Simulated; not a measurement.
`[AlH2][CH2]CI` + `CC=N` → `CC(=N)CI` + `[CH3][AlH2]`  (formal exchange of groups at a C–C bond)

Isolated molecules relaxed with PBE0-D4/def2-TZVP; ΔE leaves out vibrations. CCSD(T)/CBS is the MP2 limit (def2-TZVPP, def2-QZVPP) plus CCSD(T) − MP2 in def2-TZVPP, frozen cores. This one scheme is used for every species. Functionals use def2-TZVPP. B3LYP here is the variant with VWN-RPA as its local correlation; programs differ in this. def2 core potentials past Kr. For I outer-core shells are correlated without core-valence functions, which leaves a few kJ/mol of doubt a bond. Each species was taken in one conformer, which may not be the lowest.

`[AlH2][CH2]CI`:

```xyz
10

Al   -0.862   -0.720   -1.394
C     0.220   -0.509    0.241
C     0.373    0.910    0.703
I     1.572    1.117    2.506
H    -1.486    0.552   -2.111
H    -1.093   -2.179   -1.972
H    -0.238   -1.130    1.020
H     1.197   -0.968    0.048
H     0.887    1.546   -0.015
H    -0.570    1.381    0.973
```

`CC=N`:

Cartesian coordinates in Å:
```
C -0.117 -0.712 -0.390
C 0.408 0.367 0.499
N -0.016 1.551 0.616
H -0.425 -1.577 0.205
H -0.968 -0.367 -0.981
H 0.668 -1.060 -1.068
H 1.265 0.089 1.122
H -0.814 1.710 -0.004
```

`CC(=N)CI`:

Cartesian coordinates in Å:
```
C 0.884 0.405 -0.826
C -0.420 0.161 -0.129
N -1.572 0.422 -0.587
C -0.358 -0.413 1.250
I 0.260 -2.473 1.209
H 1.495 1.106 -0.251
H 0.725 0.813 -1.824
H 1.456 -0.523 -0.909
H -1.507 0.825 -1.522
H -1.342 -0.405 1.709
H 0.379 0.082 1.880
```

`[CH3][AlH2]`:

Z-matrix (Å, degrees):
```
C
Al 1 1.950
H 1 1.093 2 112.5
H 1 1.093 2 112.6 3 123.1
H 1 1.097 2 109.5 3 -118.4
H 2 1.590 1 120.6 3 29.8
H 2 1.590 1 120.6 3 -151.5
```

```tsv
level	ΔE (kJ/mol)
PBE-D4	-27.6
r2SCAN-D4	-29.7
B3LYP-D4	-28.7
ωB97X-V	-30.3
HF/def2-TZVPP	-23.8
MP2/def2-QZVPP	-33.0
SCS-MP2/def2-QZVPP	-30.2
MP2/CBS(def2)	-32.7
```

Task: What does CCSD(T)/CBS give? (Estimate.)

Result: the program gave: -29.7 kJ/mol. The listed levels differ from it by 2.1, 0.0, 1.0, -0.6, 5.9, -3.3, -0.5, -3.0 kJ/mol.

Largest T1 diagnostic among the species: 0.012.

In def2-TZVPP, CCSD(T) changes the Hartree–Fock value by −6.4 kJ/mol (the triples alone add −1.2 kJ/mol) and MP2 changes it by −9.5 kJ/mol. The D4 term adds −4.5 kJ/mol with B3LYP and −2.5 kJ/mol with PBE0; it sums over pairs of atoms, weighted by their polarisabilities, and B3LYP, whose exchange is more repulsive, gets the larger term.

CCSD(T)/CBS has its own doubt, a few kJ/mol and more with outer-core shells, so smaller differences from it don't rank the levels.

Wall times of runs on species here (7 to 11 atoms): PBE-D4/def2-TZVPP single point (4 runs), 1.1 to 3.2 s each on 2 to 4 threads; B3LYP-D4/def2-TZVPP single point (4 runs), 1.3 to 5.5 s each on 2 to 4 threads; wB97X-V/def2-TZVPP single point (4 runs), 2.8 to 9 s each on 2 to 4 threads; MP2/def2-QZVPP single point (3 runs), 6.5 to 29 s each on 2 to 4 threads; PBE0-D4/def2-TZVP vibrational analysis (3 runs), 29 s to 3.2 min each on 2 to 4 threads; CCSD(T)/def2-QZVPP single point, 6.2 min on 2 threads. The processor was Arm Neoverse V1 (where recorded). Some hosts were shared, and the program was a development build.
